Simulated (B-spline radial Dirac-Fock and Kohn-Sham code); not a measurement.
# Fr²⁵⁺: scattering cross sections and density moments

System: the Fr²⁵⁺ ion in the configuration 1s2 2s2 2p6 3s2 3p6 3d10 4s2 4p6 4d10 4f14 5s2.

These are calculated numbers from an atomic code on a B-spline grid; the model is configuration-average Dirac-Fock orbitals.

| Property | Result |
| --- | --- |
| Sum of ⟨r⟩ | 16.72 bohr |
| Sum of ⟨r²⟩ | 6.846 bohr² |
| Sum of ⟨1/r⟩ | 688.49 per bohr |
| Langevin diamagnetic susceptibility | -5.42 × 10⁻⁶ cm³/mol |
| Lamb shielding (α²/3)Σ⟨1/r⟩ | 12220 ppm |

Coherent scattering is the Thomson cross section weighted by f₀², without anomalous dispersion; incoherent scattering is Klein-Nishina weighted by S. The Lamb formula is the non-relativistic shielding expression. Electron correlation is left out.

```tsv
hν (keV)	coherent (b)	incoherent (b)	incoherent per electron (b)
5	2257	1.990	0.0321
8.0478	1900	4.117	0.0664
10	1668	5.490	0.0886
17.4793	995.4	10.23	0.165
20	850.9	11.58	0.187
50	249.4	20.73	0.334
200	24.53	22.48	0.363
500	4.539	17.27	0.279
```

Incoherent scattering overtakes coherent scattering between 200 and 500 keV.
